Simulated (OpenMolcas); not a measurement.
Yb4+: CASPT2 settings compared

```json
{
  "Program": "OpenMolcas 26.06",
  "Basis": "ANO-RCC-VTZP [8s7p5d3f2g1h]",
  "Scalar Hamiltonian": "X2C, point nucleus",
  "Active space": "12 electrons in 7 orbitals (4f)",
  "State averaging": "2S+1 = 3 even, 21 roots; 2S+1 = 1 even, 27 roots",
  "Spin-orbit coupling": "RASSI with atomic mean-field integrals over the reference wave functions, term energies averaged over their components"
}
```

Methods on the same reference wave functions:
A. CASSCF
B. SS-CASPT2, IPEA 0.3 Eh, imaginary shift 0.15 Eh (closed shells correlated: 5s 5p)
C. SS-CASPT2, IPEA 0.15 Eh, real shift 0.2 Eh (closed shells correlated: 4d 5s 5p)
D. SS-CASPT2, IPEA 0 Eh, sigma1 regulariser 0.5 Eh (closed shells correlated: 4d 5s 5p)

Energies in cm-1 above 4f12 3H6, the measured ground level; measured values from the list in Tchang-Brillet, Wyart, Meftah and Ait Mammar, Atoms 6, 52 (2018).

```json
{"Level": "4f12 3H6", "A": "0.0", "B": "0.0", "C": "0.0", "D": "0.0", "Measured": "0.0"}
{"Level": "4f12 3F4 [55 %]", "A": "7309", "B": "6480", "C": "6080", "D": "6050", "Measured": ""}
{"Level": "4f12 3H5", "A": "9629", "B": "9650", "C": "9660", "D": "9660", "Measured": "9580"}
{"Level": "4f12 3H4 [57 %]", "A": "15130", "B": "14710", "C": "14530", "D": "14520", "Measured": "14405"}
{"Level": "4f12 3F3", "A": "18239", "B": "16910", "C": "16370", "D": "16270", "Measured": "16372"}
{"Level": "4f12 3F2", "A": "19560", "B": "17890", "C": "17240", "D": "17140", "Measured": "16877"}
{"Level": "4f12 1G4 [55 %]", "A": "24933", "B": "24700", "C": "24520", "D": "24570", "Measured": "24193"}
{"Level": "4f12 1I6", "A": "45228", "B": "42470", "C": "41590", "D": "41590", "Measured": "39038"}
{"Level": "4f12 3P1", "A": "49811", "B": "45310", "C": "43830", "D": "43580", "Measured": "41081"}
{"Level": "4f12 3P2 [62 %]", "A": "50886", "B": "46890", "C": "45580", "D": "45400", "Measured": "43120"}
{"Level": "4f12 3P0", "A": "51363", "B": "46860", "C": "45380", "D": "45130", "Measured": "39792"}
```

Deviations, from unrounded energies. A percentage is the sum of absolute deviations over the sum of measured energies, with the sign that they share, or ± where signs differ.

```json
{"Against measurement": "mean absolute deviation (cm-1)", "Levels": "9", "A": "4500", "B": "2300", "C": "1600", "D": "1500"}
{"Against measurement": "fine structure of the ground term (%)", "Levels": "2", "A": "+3.2", "B": "+1.6", "C": "+0.8", "D": "+0.8"}
{"Against measurement": "other terms of the ground configuration (%)", "Levels": "7", "A": "+17.9", "B": "+9.3", "C": "±6.4", "D": "±6.1"}
```

C, D lie about equally close to measurement and A furthest from it. The largest miss of D in the table is 4f12 3P0, by +5300 cm-1. The ranking rests on the paired levels alone, and a cruder setting can come out closer through cancelling errors.

Among B to D the level of the table that moves most is 4f12 3P0, by 1700 cm-1 (lowest in D, highest in B).

The mean deviations of B to D differ by less than CASPT2's widest spread within a term (1100 cm-1), so their order carries little weight.

From A to B the spin-free energies of the other terms of 4f12 shown, above 3H, scale by factors of 0.84 to 0.98.

The lowest spin-free term lies below A's lowest term by 0.833 hartree in B, 1.234 hartree in C, 1.238 hartree in D.

A closer look at single computed levels and their measured partners. Energies are in cm-1, with the miss, computed minus measured, in parentheses; the term weight is the lowest over the columns.

```json
{"Level": "4f12 3P1", "Measured": "41081", "A": "49811 (+8730)", "B": "45310 (+4229)", "C": "43830 (+2749)", "D": "43580 (+2499)", "Term weight %": "100", "Paired by": "name (listed term from a fit)", "Pair": "firm"}
{"Level": "4f12 3P0", "Measured": "39792", "A": "51363 (+11571)", "B": "46860 (+7068)", "C": "45380 (+5588)", "D": "45130 (+5338)", "Term weight %": "100", "Paired by": "name (listed term from a fit)", "Pair": "firm"}
```

"Name" means that the configuration has one term of that name, and list and calculation one level of it with that J. These measured values were read from a digital text, not a scan. As paired, the computed order differs from the listed one for the levels of 4f12 3P. The spin-orbit step lacks a higher 1S term of 4f12, which would mix with 4f12 3P0 and lower it. The pairing is firm, so the calculation misses by these amounts.

CASPT2 does not keep the components of a term degenerate, so their means are used; among the terms shown or strongly mixed into the levels shown the widest spread is 1100 cm-1 (4f12 1I, D). Some firmly paired levels miss their measured energy by over 15 % even with CASPT2 (concerns B). The CASPT2 spread within a term exceeds the gap to the next term for 4f12 1I and 4f12 3P, so the order of their levels is uncertain (concerns D). Measured partners are found by configuration, term and J, whatever the size of the miss. A level has none where the measured list used here lacks it or the names do not pair, as when under 55 % of the level is one term. A level without a partner can miss by more than the paired ones, and the real levels can be mixed otherwise than the computed ones. Only configurations of the active space appear. Levels that lie high or do not pair safely by name in every column are left out.

The term weight is that of the spin-free term in the level, not the purity of its configuration. A share in square brackets marks a mixed level and gives the weight of the term that names it, the lowest over the columns.

Timing: 4 timed runs behind this needed 69 s to 2.3 min of wall time each, on one thread of AMD EPYC 7571. Launch command: `OMP_NUM_THREADS=1 MOLCAS_MEM=2252 MOLCAS_PROJECT=a pymolcas a.inp > a.log`. The hosts were shared with other jobs, which can slow a run.
